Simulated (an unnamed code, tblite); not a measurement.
Forces on mer-MnCl3(THF)3 (C12H24Cl3MnO3) at its PBE-D4/def2-SVP geometry. The state is a quintet with charge 0.

The xTB rows come from tblite. HSE06 is defined as in plane-wave codes, on full-range PBE exchange. Single mean-field runs in def2-TZVP are fitted with def2-universal-jkfit.

GFN2-xTB (tblite), largest force 1.07 eV/Å:

```xyz
43
positions Å, forces eV/Å
Mn    0.226    0.459    0.252    0.574    0.645    0.402
Cl   -1.546    1.057    1.545    0.515   -0.175   -0.359
Cl    1.837   -0.231   -1.216   -0.464    0.222    0.419
Cl    1.614    1.851    1.310   -0.424   -0.414   -0.348
O    -1.031   -0.895   -0.674   -0.347   -0.368   -0.175
C    -0.672   -2.283   -0.936   -0.165    0.571    0.117
C    -1.977   -2.942   -1.379   -0.176   -0.529   -0.058
C    -2.753   -1.768   -1.996   -0.388   -0.103   -0.415
C    -2.414   -0.633   -1.040    0.550   -0.095    0.228
H    -0.238   -2.700   -0.006   -0.233    0.111   -0.373
H     0.111   -2.276   -1.721   -0.353   -0.035    0.231
H    -1.803   -3.775   -2.087   -0.098    0.501    0.330
H    -2.529   -3.347   -0.505    0.288    0.261   -0.431
H    -2.377   -1.543   -3.016   -0.143   -0.124    0.560
H    -3.844   -1.949   -2.064    0.603    0.052    0.084
H    -2.449    0.384   -1.473   -0.002   -0.449    0.098
H    -3.029   -0.644   -0.115    0.209   -0.078   -0.368
O    -0.611    1.985   -1.328   -0.095    0.845   -0.655
C    -0.009    2.097   -2.633   -0.320   -0.114    0.121
C     1.099    3.139   -2.452    0.315    0.108   -0.119
C     0.547    4.063   -1.333    0.191    0.271    0.078
C    -0.732    3.348   -0.857   -0.165   -0.278   -0.133
H    -0.789    2.439   -3.354    0.343   -0.120    0.311
H     0.353    1.092   -2.917   -0.110    0.484    0.086
H     2.019    2.626   -2.112   -0.441    0.279   -0.136
H     1.325    3.677   -3.393   -0.167   -0.276    0.541
H     1.273    4.143   -0.502   -0.351   -0.049   -0.416
H     0.320    5.084   -1.697    0.112   -0.577    0.160
H    -0.863    3.301    0.240    0.117    0.098   -0.453
H    -1.646    3.790   -1.314    0.397   -0.172    0.157
O     0.825   -1.262    1.720    0.324   -0.513    0.687
C     0.263   -1.214    3.064   -0.002    0.022   -0.275
C     1.323   -1.827    3.974    0.030   -0.206    0.457
C     2.616   -1.408    3.262    0.419    0.166    0.270
C     2.240   -1.601    1.798   -0.304   -0.063   -0.135
H    -0.705   -1.755    3.052    0.466    0.164   -0.039
H     0.061   -0.153    3.317    0.153   -0.409   -0.041
H     1.247   -1.452    5.014    0.073   -0.153   -0.621
H     1.234   -2.934    4.002    0.049    0.586   -0.079
H     2.831   -0.335    3.450   -0.154   -0.559   -0.075
H     3.503   -2.002    3.557   -0.537    0.286   -0.178
H     2.787   -0.947    1.093   -0.174   -0.256    0.369
H     2.363   -2.660    1.471   -0.113    0.444    0.177
```

PBE-D4/def2-TZVP (unnamed code), largest force 0.37 eV/Å:

```
Mn 0.113 0.085 0.091
Cl 0.104 -0.041 -0.063
Cl -0.091 0.066 0.107
Cl -0.088 -0.077 -0.086
O 0.101 0.116 0.064
C 0.232 -0.271 -0.018
C -0.063 -0.276 0.029
C -0.162 0.025 -0.210
C -0.302 0.185 0.021
H -0.143 0.117 -0.259
H -0.253 -0.012 0.202
H -0.032 0.243 0.181
H 0.147 0.117 -0.222
H -0.089 -0.055 0.271
H 0.295 0.047 0.043
H 0.017 -0.304 0.103
H 0.164 -0.031 -0.261
O -0.094 -0.071 0.014
C 0.030 -0.088 -0.345
C 0.212 -0.042 -0.131
C 0.084 0.204 0.122
C -0.186 0.258 0.175
H 0.188 -0.077 0.189
H -0.094 0.309 0.060
H -0.232 0.162 -0.096
H -0.073 -0.135 0.252
H -0.191 -0.001 -0.234
H 0.055 -0.280 0.084
H 0.066 0.045 -0.325
H 0.230 -0.112 0.103
O -0.094 -0.024 -0.122
C -0.242 0.113 0.256
C -0.040 -0.142 0.219
C 0.226 0.087 0.074
C 0.312 -0.096 -0.126
H 0.283 0.118 -0.019
H 0.084 -0.310 -0.056
H 0.017 -0.085 -0.298
H 0.028 0.293 -0.017
H -0.052 -0.291 -0.036
H -0.250 0.144 -0.087
H -0.165 -0.190 0.249
H -0.051 0.278 0.104
```

HSE06-D4/def2-TZVP (unnamed code), largest force 0.63 eV/Å:

```
Mn -0.023 -0.058 -0.013
Cl 0.143 -0.040 -0.071
Cl -0.104 0.088 0.144
Cl -0.089 -0.071 -0.085
O -0.182 -0.204 -0.088
C 0.204 -0.017 0.022
C -0.068 -0.206 0.028
C -0.105 0.016 -0.164
C -0.066 0.156 0.106
H -0.263 0.223 -0.486
H -0.471 -0.009 0.392
H -0.062 0.435 0.338
H 0.272 0.218 -0.412
H -0.162 -0.104 0.505
H 0.540 0.090 0.067
H 0.027 -0.558 0.199
H 0.336 -0.047 -0.498
O 0.173 0.441 -0.242
C -0.104 -0.105 -0.086
C 0.156 -0.072 -0.076
C 0.067 0.133 0.113
C -0.176 -0.013 0.069
H 0.374 -0.161 0.384
H -0.176 0.561 0.116
H -0.441 0.279 -0.166
H -0.133 -0.258 0.462
H -0.358 -0.022 -0.424
H 0.099 -0.512 0.163
H 0.106 0.072 -0.585
H 0.459 -0.237 0.212
O 0.212 -0.046 0.373
C -0.146 0.122 -0.005
C -0.016 -0.115 0.150
C 0.148 0.088 0.055
C 0.037 -0.043 -0.162
H 0.523 0.240 -0.021
H 0.151 -0.577 -0.123
H 0.030 -0.161 -0.537
H 0.047 0.541 -0.036
H -0.111 -0.531 -0.080
H -0.451 0.270 -0.163
H -0.295 -0.346 0.432
H -0.099 0.542 0.192
```

Timing (inputs of 43 atoms, on AMD EPYC 7R13): PBE-D4/def2-TZVP single point in the unnamed code, 7.5 s on one NVIDIA H100 GPU, with 2 threads. The hosts and some GPUs were shared with other jobs. The unnamed code was a development build.
